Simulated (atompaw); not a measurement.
## Building the PAW (atompaw) potential for terbium (PBEsol, scalar-relativistic).

Input for atompaw 4.2.0.5:

```
Tb 65
GGA-PBESOL scalarrelativistic loggrid 2001 logderivrange -3 5 201
6 6 5 4 0 0
6 0 0
6 1 0
5 2 0
4 3 9
0 0 0
c
c
c
c
c
v
c
c
c
c
v
c
c
v
v
3
3.00 2.75 2.30 2.30
y
2.7
n
y
-0.3
n
y
-0.4
n
y
-0.85
n
custom polynom2 7 10 vanderbiltortho sinc
bessel
3.00
3.00
3.00
3.00
3.00
3.00
0.75
0.75
PWSCFOUT
UPFDX 0.0125d0 UPFXMIN -7.d0 UPFZMESH 65.d0
END
```

Command:

```bash
atompaw < Tb.input > Tb.log
```

Resulting log (summary file):

```
[... start of the log left out ...]
         rc =    3.0122384962349251
        irc =         1517
   rc_shape =    2.7582589520982159
    rc_vloc =    2.3127357099681336
    rc_core =    2.3127357099681336
   Vloc: truncated form - Vps(r)=A.sin(qr)/r for r<rc
   Projector type: improved polynomial pseudization + Vanderbilt ortho.
   Sinc^2 compensation charge shape zeroed at   2.7583E+00

 Number of basis functions     8
 No.   n  nodes  l      Energy         Cp coeff         Occ
  1    6    5    0   -0.1040128E+01  0.5487780E+01  0.0000000E+00
  2  999    6    0    0.2700000E+01  0.3266887E+00  0.0000000E+00
  3    6    4    1   -0.7275646E+00  0.7695557E+03  0.0000000E+00
  4  999    5    1   -0.3000000E+00  0.1266652E+03  0.0000000E+00
  5    5    2    2   -0.9938828E+00 -0.3168964E+02  0.0000000E+00
  6  999    3    2   -0.4000000E+00 -0.4941604E-02  0.0000000E+00
  7    4    0    3   -0.1238575E+01 -0.1011935E+02  0.9000000E+01
  8  999    1    3   -0.8500000E+00 -0.1779776E+02  0.0000000E+00

 Eigenvalues of overlap operator (in the basis of projectors):
    1       -7.60936576E-04
    2        1.22478288E-03
    3        3.18882872E-01
    4        1.35390130E+00
    5        8.81837845E+00
    6        9.79772307E+02
    7        1.62141112E+03
    8        1.59159399E+04

The overlap operator has at least one negative eigenvalue!
It might be not positive definite...
Program is stopping.
This probably means that your projectors are too similar
or that your PAW basis is incomplete.
Advice: try to change your input parameters (f.i. : reference energies).
```

The run stopped because the overlap operator built from these waves and projectors is not positive definite.

The run took about 12 s on one core of a shared server CPU.
